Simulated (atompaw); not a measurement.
## astatine (At): PAW (atompaw) pseudisation with PBE, scalar-relativistic reference atom.

astatine (At), PAW, made with atompaw 4.2.0.5 (PBE, scalar-relativistic). Core [Xe] 4f14 5d10, reference 6s2 6p5. Waves: 6s (bound): rc 2.20 bohr; 6s channel at -0.7 Ry: rc 2.20 bohr; 6p (bound): rc 2.20 bohr; 6p channel at 0.1 Ry: rc 2.20 bohr; 6d channel at -0.15 Ry: rc 2.20 bohr. Local part: bessel scheme, radius 2.10 bohr. Core correction: smooth core density matched at 1.60 bohr. Augmentation charge: sinc compensation charge, radius 1.80 bohr; PAW radius 2.20 bohr; waves and projectors: custom polynom gramschmidtortho.

- Cutoffs needed: 15 Ry and 21 Ry (the cutoffs (Ry, on a coarse ladder) from which the occupation-weighted sum of valence levels, in a spherical-Bessel basis at the reference potential, stays within 10 and 1 mRy of its value at 400 Ry)
- Ghost test: no extra level below or beside the all-electron valence levels (s, p, d, f tested) (spherical-Bessel basis up to 400 Ry, 20 bohr box)
- Lowest eigenvalue of the overlap operator: 0.07 (s channel)
- Overlap eigenvalues printed by atompaw (projector basis): 0.00612, 0.0644, 0.357, 3.16, 1.38e+03
- Share of each valence orbital outside the PAW sphere: 6s 31 %, 6p 63 %

Cost: the atompaw run behind this took 7 s of wall time on one thread (processor not recorded).
